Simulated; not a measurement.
Values are calculated unless marked as measured or tabulated.
All-electron atom: the krypton ion Kr28+ in [He] 2s2 2p3 3s1 (not the ground configuration). Level of theory: Dirac Kohn-Sham, BP86, spin-unpolarised, spherical densities, finite nucleus; open shells fill j = l - 1/2 first; Fermi nuclear charge, rms radius 4.1884 fm (a radial shooting solver on a logarithmic mesh with Libxc functionals).

Spin-orbit splittings of the eigenvalues, e(l+1/2) - e(l-1/2), with zeta = 2 splitting/(2l+1) and mean radii in bohr:

shell  occ.  splitting (eV)  zeta (eV)  <r> j=l-1/2  <r> j=l+1/2
2p        3           60.96      40.64       0.1484       0.1519
3p        0           15.93      10.62       0.3956       0.4008
3d        0           4.110      1.644       0.3460       0.3476
4f        0          0.6999     0.2000       0.6177       0.6188

Run time: the run behind this needed 0.05 s of wall time on one thread of Arm Neoverse V2. The host was shared with other jobs.
